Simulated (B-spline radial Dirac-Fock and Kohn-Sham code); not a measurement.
**Compton profile of Pa⁷¹⁺**

System: protactinium as Pa⁷¹⁺, configuration [Ar] 3d2.

The run's input, task.json:

```json
{"items": [{
  "Z": 91,
  "q": 71,
  "cfg": [[1, 0, 2], [2, 0, 2], [2, 1, 6], [3, 0, 2], [3, 1, 6], [3, 2, 2]],
  "A": 231,
  "rrms": 5.6995,
  "do": ["scatter"],
  "s": [0.0, 0.05, 0.1, 0.15, 0.2, 0.25, 0.3, 0.35, 0.4, 0.45, 0.5, 0.6, 0.7, 0.8, 0.9, 1.0, 1.1, 1.2, 1.4, 1.6, 1.8, 2.0, 2.5, 3.0, 3.5, 4.0, 5.0, 6.0],
  "pz": [0, 0.1, 0.2, 0.3, 0.4, 0.5, 0.6, 0.8, 1.0, 1.2, 1.4, 1.6, 1.8, 2.0, 2.5, 3.0, 4.0, 5.0, 7.0, 10.0, 15.0, 20.0, 30.0, 40.0, 60.0, 100.0],
  "hv_scatter": [5000, 17479.3, 20000, 30000, 100000, 200000, 500000, 1000000]
}]}
```

Launch: `python xray_run.py task.json out`

The computed values come from a radial B-spline solver: the impulse approximation on Dirac-Fock densities. pz is in atomic units of momentum; subshell profiles are per electron, for a selection of subshells; open shells are spread over both j values by their weights.

```
 pz   J total  J 1s1/2   J 3p3/2   J 3d5/2
  0    0.5161  0.00756    0.0352    0.0233
0.8    0.5149  0.00756    0.0352    0.0233
  1    0.5142  0.00755    0.0352    0.0233
1.2    0.5134  0.00755    0.0352    0.0233
1.4    0.5125  0.00755    0.0352    0.0233
1.6    0.5114  0.00755    0.0352    0.0233
1.8    0.5102  0.00755    0.0352    0.0233
  2    0.5088  0.00755    0.0351    0.0233
2.5    0.5047  0.00754    0.0351    0.0233
  3    0.4998  0.00754    0.0350    0.0233
  4    0.4871  0.00752    0.0346    0.0233
  5    0.4711  0.00750    0.0339    0.0232
  7    0.4299  0.00745    0.0311    0.0231
 10    0.3542  0.00735    0.0239    0.0221
 15    0.2346  0.00710    0.0104    0.0178
 20    0.1577  0.00677   0.00351    0.0117
 30   0.08521  0.00595   0.00181   0.00340
 40   0.04891  0.00503   0.00142  0.000844
 60   0.01813  0.00332  0.000393  6.29e-05
100  0.004409  0.00129  2.82e-05  1.19e-06
```

J(0) = 0.5161. The 3p3/2 subshell gives the largest part, 27 %.

Mean momentum ⟨p⟩ by subshell (a.u.): 1s1/2 109, 2s1/2 39.1, 2p1/2 50.7, 2p3/2 41.2, 3s1/2 20.8, 3p1/2 24.5, 3p3/2 21.8, 3d3/2 26.0, 3d5/2 25.1.
